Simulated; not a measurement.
Ionisation ladder of iodine, from I44+ to I52+. Each ion is in the ground configuration listed by NIST, and IE = E(next ion) - E(this ion), with E = 0 for the bare nucleus. Method: scalar-relativistic Kohn-Sham, PBEsol, spin-polarised, spherical densities, finite nucleus; open shells are filled with parallel spins first (spin-orbit coupling, left out, can overturn this in heavy ions); Fermi nuclear charge, rms radius 4.75 fm; computed with a radial shooting solver on a logarithmic mesh with Libxc functionals.

species	configuration	E (hartree)	IE, Delta-SCF (eV)	-e(HOMO) (eV)	HOMO	<r> HOMO (bohr)	IE, NIST (eV)	kind	error (eV)
I44+	[He] 2s2 2p5	-5068.71703	7662.2	7553.9	2p down	0.0994	7563	theory	+99.2
I45+	[He] 2s2 2p4	-4787.13620	7880.2	7774.3	2p down	0.0986	7811	theory	+69.2
I46+	[He] 2s2 2p3	-4497.54550	8178.8	8064.9	2p up	0.0975	8044	theory	+134.8
I47+	[He] 2s2 2p2	-4196.98047	8409.6	8296.3	2p up	0.0967	8601	theory	-191.4
I48+	[He] 2s2 2p1	-3887.93319	8636.4	8525.7	2p up	0.0960	8867	theory	-230.6
I49+	[He] 2s2	-3570.55288	9209.3	9125.3	2s	0.111	9196	theory	+13.3
I50+	[He] 2s1	-3232.11818	9431.7	9346.7	2s up	0.110	9421.1	theory	+10.6
I51+	[He]	-2885.51064	38784	38440	1s	0.0271	38717.0	theory	+66.9
I52+	1s1	-1460.22906	39735	39387	1s up	0.0269	39721.5	theory	+13.3

Reference values: NIST Atomic Spectra Database (exp. = measured, semi-emp. = semi-empirical, theory = theoretical value adopted there). The ionisation energy per charge of the ion left behind rises most, in proportion, at I51+ ([He]), from 184.93 to 745.84 eV. Open shells are spherical and high-spin; term and fine-structure splittings are not resolved. Spin-orbit splitting is averaged out at the scalar-relativistic level.

Cost: 9 timed runs behind this took 0.03 to 0.09 s of wall time each (median 0.08 s), on one thread (processor not recorded).
